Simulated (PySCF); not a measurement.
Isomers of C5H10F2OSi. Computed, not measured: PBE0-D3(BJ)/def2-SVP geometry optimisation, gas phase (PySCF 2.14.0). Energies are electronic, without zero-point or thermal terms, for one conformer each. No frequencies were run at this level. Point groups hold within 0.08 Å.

Question: Rank from lowest to highest electronic energy at this level (kJ/mol).
A. `[F:1][CH:2]([F:3])[CH2:4][Si@@H:5]1[CH2:6][CH2:7][CH2:8][O:9]1` with F1–C2–C4–Si5 71°, C2–C4–Si5–C6 -52°, C4–Si5–C6–C7 -134°, Si5–C6–C7–C8 35°, C6–C7–C8–O9 -40°, C7–C8–O9–Si5 25°
B. `[CH3:1][C@@H:2]1[CH2:3][SiH2:4][C@@H:5]([F:6])[C@@H:7]([F:8])[O:9]1` with C1–C2–C3–Si4 -172°, C2–C3–Si4–C5 42°, C3–Si4–C5–F6 -167°, Si4–C5–C7–F8 -64°
C. `[CH3:1][O:2][C:3]1([CH:4]([F:5])[F:6])[CH2:7][SiH2:8][CH2:9]1` with C1–O2–C3–C4 73°, O2–C3–C4–F5 -72°, O2–C3–C7–Si8 -134°, C3–C7–Si8–C9 13°, C7–Si8–C9–C3 -13°, O2–C3–C9–Si8 139°
D. `[F:1][CH:2]([F:3])[C@H:4]1[CH2:5][SiH2:6][CH2:7][CH2:8][O:9]1` with F1–C2–C4–C5 65°, C2–C4–C5–Si6 174°, C4–C5–Si6–C7 -40°, C5–Si6–C7–C8 40°, Si6–C7–C8–O9 -55°
E. `[CH3:1][C@@H:2]1[CH2:3][SiH2:4][C@@H:5]([F:6])[C@H:7]([F:8])[O:9]1` with C1–C2–C3–Si4 -74°, C2–C3–Si4–C5 -48°, C3–Si4–C5–F6 -71°, Si4–C5–C7–F8 72°
F. `[F:1][CH:2]([F:3])[SiH:4]1[CH2:5][CH2:6][O:7][CH2:8][CH2:9]1` with F1–C2–Si4–C5 -52°, C2–Si4–C5–C6 79°, Si4–C5–C6–O7 54°, C5–C6–O7–C8 -74°, C6–O7–C8–C9 74°

Answer: A (0.0), D (123.2), B (144.1), F (148.4), E (151.9), C (208.8).

As drawn, the lowest has an Si–O bond, which the highest lacks; the highest has a four-membered ring, which the lowest lacks. Neighbours about 10 kJ/mol apart or less (C[C@@H]1C[SiH2][C@@H](F)[C@@H](F)O1 and FC(F)[SiH]1CCOCC1; FC(F)[SiH]1CCOCC1 and C[C@@H]1C[SiH2][C@@H](F)[C@H](F)O1) can change places with a better method, another conformer or zero-point energy. C[C@@H]1C[SiH2][C@@H](F)[C@@H](F)O1 and C[C@@H]1C[SiH2][C@@H](F)[C@H](F)O1 are stereoisomers, 7.8 kJ/mol apart in the conformers taken.

| SMILES | E (Eh) | E rel (kJ/mol) | dipole (D) | point group | A, B, C (MHz) |
| --- | --- | --- | --- | --- | --- |
| FC(F)C[Si@@H]1CCCO1 | -759.95086 | 0.0 | 1.06 | C1 | 2743, 814.5, 752.1 |
| FC(F)[C@H]1C[SiH2]CCO1 | -759.90395 | 123.2 | 2.27 | C1 | 2464, 878.3, 750.9 |
| C[C@@H]1C[SiH2][C@@H](F)[C@@H](F)O1 | -759.89598 | 144.1 | 2.66 | C1 | 2111, 1129, 862.3 |
| FC(F)[SiH]1CCOCC1 | -759.89434 | 148.4 | 1.54 | C1 | 2130, 991.3, 951.8 |
| C[C@@H]1C[SiH2][C@@H](F)[C@H](F)O1 | -759.89300 | 151.9 | 1.52 | C1 | 1739, 1359, 1088 |
| COC1(C(F)F)C[SiH2]C1 | -759.87135 | 208.8 | 1.08 | C1 | 1853, 1260, 946.0 |

Q: How do the relative energies change in single points at PBE0/pcSseg-1 (no added dispersion term) on the same geometries?

A: 
| SMILES | PBE0-D3(BJ)/def2-SVP (kJ/mol) | PBE0/pcSseg-1 (kJ/mol) | shift |
| --- | --- | --- | --- |
| FC(F)C[Si@@H]1CCCO1 | 0.0 | 0.0 | 0.0 |
| FC(F)[C@H]1C[SiH2]CCO1 | 123.2 | 126.9 | +3.7 |
| C[C@@H]1C[SiH2][C@@H](F)[C@@H](F)O1 | 144.1 | 145.6 | +1.5 |
| FC(F)[SiH]1CCOCC1 | 148.4 | 149.4 | +1.0 |
| C[C@@H]1C[SiH2][C@@H](F)[C@H](F)O1 | 151.9 | 155.7 | +3.8 |
| COC1(C(F)F)C[SiH2]C1 | 208.8 | 214.3 | +5.5 |

Each column counts from its own lowest isomer. The order is unchanged; the largest shift is 5.5 kJ/mol.

Wall time of the runs with 19 atoms in the input: PBE0/pcSseg-1 NMR shielding (6 runs), 32 to 85 s each; PBE0-D3(BJ)/def2-SVP geometry optimisation (6 runs), 2.3 to 6.6 min each. They ran on one thread of various Arm Neoverse and Intel Xeon processors. The times give a sense of scale, and aren't a controlled comparison. The hosts were shared with other jobs, which can slow a run.
